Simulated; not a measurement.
Q: Successive ionisation energies (eV) of one element, from differences of total energies of ions in their ground configurations, starting at charge 44: 2391.0, 2460.0, 2529.5, 2599.6, 2670.3, 2741.5, 2867.7, 2941.6, 3015.9, 3090.8, 3381.1, 3453.2, 3525.6, 3598.0, 3957.9, 4036.8, 4252.1, 4330.1, 6975.4, 7141.7, 7309.4, 7478.4. Calculated with a radial shooting solver on a logarithmic mesh with Libxc functionals: Dirac Kohn-Sham, PBE, spin-unpolarised, spherical densities, finite nucleus; open shells fill j = l - 1/2 first; Fermi nuclear charge, rms radius 5.7848 fm. Which element is it?

A: Thorium (Z = 90). The first species listed is Th44+ in [Kr] 4d10, the last Th65+ in [Ar] 3d7.

Cost: 23 timed runs behind this took 0.06 to 0.1 s of wall time each (median 0.08 s), on one thread (processor not recorded).
